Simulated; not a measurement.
`C[O][Ga]([F])[GaH2]` + H–F → `C[O][Ga]([F])[F]` + `[GaH3]` at 500 K and 1 bar (cleavage of the Ga–Ga bond).

Isolated molecules relaxed with PBE0-D4/def2-TZVP; ΔE leaves out vibrations. CCSD(T)/CBS adds triple-zeta CCSD(T) − MP2 to the extrapolated MP2 energy (def2 sets, frozen cores). This one scheme is used for every species. For Ga outer-core shells are correlated without core-valence functions, which leaves a few kJ/mol of doubt a bond. Scalar relativity is left out up to krypton. One conformer a species, not always the lowest.

| species | CCSD(T)/CBS energy (Eh) | H − E (kJ/mol) | S (J/(mol·K)) |
| --- | --- | --- | --- |
| `C[O][Ga]([F])[GaH2]` | -4063.95844 | 204.3 | 482.6 |
| H–F | -100.39570 | 39.4 | 188.7 |
| `C[O][Ga]([F])[F]` | -2238.65049 | 163.6 | 414.7 |
| `[GaH3]` | -1925.70545 | 69.3 | 243.1 |

H − E and S are ideal-gas, rigid-rotor, harmonic terms from PBE0-D4/def2-TZVP, for one conformer and one mirror image of each species. 1 Eh = 2625.50 kJ/mol, R = 8.31446 J/(mol·K).

Question: By hand: ΔE, ΔH, ΔS and ΔG.

Answer: ΔE = (-2238.65049) + (-1925.70545) − (-4063.95844) − (-100.39570) = -0.00180 Eh = -4.7 kJ/mol. Δ(H − E) = 163.6 + 69.3 − 204.3 − 39.4 = -10.8, so ΔH = -15.5 kJ/mol. ΔS = 414.7 + 243.1 − 482.6 − 188.7 = -13.5 J/(mol·K). ΔG = -15.5 − 500 × (-13.5)/1000 = -8.8 kJ/mol.

Question: By hand: the equilibrium constant, and the temperature at which ΔG would vanish if ΔH and ΔS stayed fixed.

Answer: log₁₀ K = −ΔG/(RT ln 10) = 0.9. ΔG = 0 at ΔH/ΔS = 1148 K, though so small a ΔS makes that figure unsure.

TΔS isn't small against ΔH here. A doubt of 5 kJ/mol in ΔE shifts log₁₀ K by 0.5 here. Other conformers and mirror images would add mixing entropy, several J/(mol·K) or more a flexible species. Modes under 60 cm⁻¹, often nearly free rotors, make the harmonic entropy too high. These are equilibria of isolated gas molecules and say nothing of rates. Largest T1 diagnostic: 0.015 (customary marks: 0.02 for closed shells, 0.045 for open ones).

Wall times of runs on species here (2 to 10 atoms): PBE0-D4/def2-TZVP relaxation (4 runs), 0.76 s to 2 min each on 2 to 4 threads, plus one NVIDIA H100 GPU for one of the runs; PBE0-D4/def2-TZVP vibrational analysis (4 runs), 1.2 s to 5.2 min each on 2 to 4 threads, plus one NVIDIA H100 GPU for one of the runs. The processor was AMD EPYC 7R13 (where recorded). Some hosts and some GPUs were shared, so the times are rough. The program was a development build.
